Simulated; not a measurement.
The radium ion Ra84.9+, 3.1 electrons, occupied as 1s1.1 2s2 (fractional occupations, a model configuration). Calculated with a radial shooting solver on a logarithmic mesh with Libxc functionals: Dirac Kohn-Sham, PBE, spin-unpolarised, spherical densities, finite nucleus; Fermi nuclear charge, rms radius 5.7211 fm.

Unscreened Slater integrals over Kohn-Sham orbitals (cm^-1). Large and small components are both included.

integral              value
F0(2s1/2,2s1/2)     3457500
F0(2s1/2,1s1/2)     5059700
G0(2s1/2,1s1/2)      671320
F0(1s1/2,1s1/2)  1.4540e+07

The run behind this took 0.02 s (wall time) on one thread (processor not recorded).
